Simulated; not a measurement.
Reactions of CH₇FGeSi (`C[SiH2][GeH2][F]`).

Isolated molecules relaxed with PBE0-D4/def2-TZVP; ΔE leaves out vibrations. CCSD(T)/CBS adds triple-zeta CCSD(T) − MP2 to the extrapolated MP2 energy (def2 sets, frozen cores). This one scheme is used for every species. For Ge, Se outer-core shells are correlated without core-valence functions, which leaves a few kJ/mol of doubt a bond. Scalar relativity is left out up to krypton. One conformer a species, not always the lowest.

(1) Order these by ΔE at CCSD(T)/CBS, lowest first. (Estimate.)
A. `C[SiH2][GeH2][F]` + `[CH3][AlH][OH]` → `[CH3][AlH][O][SiH2]C` + `[F][GeH3]`
B. `C[SiH2][GeH2][F]` + SiH₄ → `[F][GeH2][SiH2][SiH3]` + CH₄
C. `C[SiH2][GeH2][F]` → `[F][GeH3]` + `C[SiH]`
D. `C[SiH2][GeH2][F]` + H₂O → `O[SiH2][GeH2][F]` + CH₄
E. `C[SiH2][GeH2][F]` + H₂S → `C[SiH2][GeH2][SH]` + H–F
F. `C[SiH2][GeH2][F]` + `C[SeH]` → `C[SiH2][Se]C` + `[F][GeH3]`
G. `C[SiH2][GeH2][F]` → `C[SiH2]F` + `[GeH2]`
H. `C[SiH2][GeH2][F]` + CH₄ → `C[SiH2][GeH2][CH3]` + H–F

Largest T1 diagnostic: 0.013, for `[F][GeH2][SiH2][SiH3]`.

Answers

(1) A (-99.3 kJ/mol), D (-83.6 kJ/mol), F (-51.2 kJ/mol), B (-14.6 kJ/mol), E (-1.6 kJ/mol), H (+66.1 kJ/mol), G (+96.7 kJ/mol), C (+249.6 kJ/mol).

Wall times of runs on species here: PBE0-D4/def2-TZVP vibrational analysis (13 runs), 0.8 s to 2.4 min each. They ran on 2 to 4 threads of AMD EPYC 7R13 (where recorded). Some shared hosts; development build.
